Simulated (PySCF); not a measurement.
**Relativistic effects on the NMR shieldings of `N#[N]->[Ru+2]1234(<-[C-]#[O+])(<-[C-]#[O+])<-[cH]5[cH]->1[cH]->2[cH-]->3[cH]->45`, [C7H5N2O2Ru]+**

Bonds: Ru1-C2, Ru1-C3, Ru1-C4, Ru1-C5, Ru1-C6, Ru1-C12, Ru1-C14, Ru1-N16, C2-C3, C2-C6, C3-C4, C4-C5, C5-C6, C12-O13, C14-O15, N16-N17. C2 carries H7; C3 carries H8; C4 carries H9; C5 carries H10; C6 carries H11.

Total charge +1.

Method: GIAO shieldings at PBE0/pcSseg-1 (x2c-TZVPall-2c with s functions decontracted on Ru), isolated molecule, finite nuclei, PBE0-D3(BJ)/def2-SVP geometry; PySCF 2.14.0.

Equivalent atoms are averaged.

Isotropic shieldings, scalar-relativistic X2C:
```csv
atoms,σ (ppm)
Ru1,-421
O13/O15,-115.1
N16,-50.4
N17,-148.6
C2/C3/C4/C5/C6,90.1
C12/C14,-30.6
H7/H8/H9/H10/H11,25.64
```

Q: Give the shieldings of the two-component calculation and the changes.

A: 
```json
{"atoms": "Ru1", "place against the nearest atom past Zn": "itself", "spin change": "+564", "σ, full (ppm)": "143"}
{"atoms": "O13/O15", "place against the nearest atom past Zn": "2 bonds away", "spin change": "+1.6", "σ, full (ppm)": "-113.5"}
{"atoms": "N16", "place against the nearest atom past Zn": "bonded", "spin change": "+22.5", "σ, full (ppm)": "-27.9"}
{"atoms": "N17", "place against the nearest atom past Zn": "2 bonds away", "spin change": "+1.2", "σ, full (ppm)": "-147.4"}
{"atoms": "C2/C3/C4/C5/C6", "place against the nearest atom past Zn": "bonded", "spin change": "+1.3", "σ, full (ppm)": "91.4"}
{"atoms": "C12/C14", "place against the nearest atom past Zn": "bonded", "spin change": "+15.2", "σ, full (ppm)": "-15.4"}
{"atoms": "H7/H8/H9/H10/H11", "place against the nearest atom past Zn": "2 bonds away", "spin change": "-0.22", "σ, full (ppm)": "25.42"}
```

Spin change: spin–orbit X2C less spin-free X2C; at a heavy nucleus it also holds the spin-dependent field terms, which shield all compounds of the element alike (a few ppm at F already). Among H and C the largest spin change is at C12/C14 (bonded): shielded by 15.2 ppm, so its chemical shift falls against a spin-free estimate.

Q: How much does spin–orbit coupling lower the total energy, and what happens to the HOMO–LUMO gap?

A: With screened-nuclear spin–orbit coupling the energy falls by 9.7 eV, nearly all of it in the cores of the heavy atoms; the gap goes from 6.04 to 6.03 eV.

Time and hardware: of two timed runs behind this (inputs of 17 atoms), the shorter took 3.7 min of wall time and the longer 13 min, on one thread of Arm Neoverse V1. The hosts were shared with other jobs, which can slow a run.
